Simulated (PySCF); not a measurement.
Hirshfeld charges from PBE0/pcSseg-1 densities (PySCF) at GFN2-xTB geometries, gas phase, one conformer each. Species are given as SMILES. The Hirshfeld scheme divides the density at each point in proportion to the densities of the neutral, spherically averaged free atoms.

Question: Rank these species by the lowest charge on any of their atoms, lowest value first.
A. `C[S@@](=O)[C@H]1CC=CC1=O`
B. `C[SiH](C)[SiH3]`
C. `s1c(ccc1COC)O`
D. `C(#CC)P(CP)CC`

Answer: A (-0.357 e), B (-0.213 e), C (-0.181 e), D (-0.157 e).

Question: For each of these, name the hydrogen and the heavy atom of highest charge and the atom of lowest charge, and give the mean charge of the hydrogens: `[CH3:1][P:2]([PH2:3])[C:4]1=[CH:5][CH2:6][CH2:7][CH2:8]1`; `[CH3:1][SiH:2]([CH3:3])[SiH3:4]`; `[CH3:1][SiH2:2][SiH2:3]/[C:4](=[CH:5]\[F:6])[SiH2:7][C:8]#[N:9]`; `[CH3:1][C:2]#[C:3][P:4]([CH2:5][CH3:6])[CH2:7][PH2:8]`; `[CH3:1][S@@:2](=[O:3])[C@H:4]1[CH2:5][CH:6]=[CH:7][C:8]1=[O:9]`; `[CH3:1][CH2:2][O:3][CH3:4]`; `[CH3:1][O:2][CH2:3][c:4]1[cH:5][cH:6][c:7]([OH:8])[s:9]1`.

Answer: 
| SMILES | H of highest charge | its q (e) | heavy atom of highest charge | its q (e) | atom of lowest charge | its q (e) | mean q of all H (e) |
| --- | --- | --- | --- | --- | --- | --- | --- |
| CP(P)C1=CCCC1 | H on C1 (methyl hydrogen) | +0.045 | P2 (three-coordinate phosphorus) | +0.098 | C1 (sp3 carbon bound to phosphorus) | -0.168 | +0.031 |
| C[SiH](C)[SiH3] | H on C1 or H on C3 (methyl hydrogen) | +0.043 | Si2 (SiH silicon) | +0.293 | C3 or C1 (Si-methyl carbon) | -0.213 | -0.007 |
| C[SiH2][SiH2]/C(=C\F)[SiH2]C#N | H on C5 (vinylic hydrogen) | +0.064 | Si7 (SiH2 silicon) | +0.384 | C1 or C4 | -0.208 | -0.022 |
| CC#CP(CC)CP | H on C1 (methyl hydrogen) | +0.064 | P4 (phosphine phosphorus) | +0.177 | C7 (sp3 carbon bound to phosphorus) | -0.157 | +0.034 |
| C[S@@](=O)[C@H]1CC=CC1=O | H on C6 (vinylic hydrogen) | +0.067 | S2 (sulfinyl sulfur) | +0.341 | O3 (sulfinyl oxygen) | -0.357 | +0.053 |
| CCOC | H on C4 (methyl hydrogen) | +0.049 | C2 (sp3 carbon bound to oxygen) | +0.005 | O3 (ether oxygen) | -0.152 | +0.039 |
| COCc1ccc(O)s1 | H on O8 (phenol-type hydroxyl hydrogen) | +0.184 | S9 (thiophene-type sulfur) | +0.066 | O8 (phenol-type oxygen) | -0.181 | +0.061 |

'Or' marks atoms within 0.002 e of each other.

Time and hardware: 7 timed runs behind this (PBE0/pcSseg-1 NMR shielding; inputs of 12 to 20 atoms) took 6.6 s to 1.7 min of wall time each (median 33 s), on one thread of Arm Neoverse V1 or Intel Xeon Platinum 8375C (where recorded). Some hosts were shared, so the times are rough.
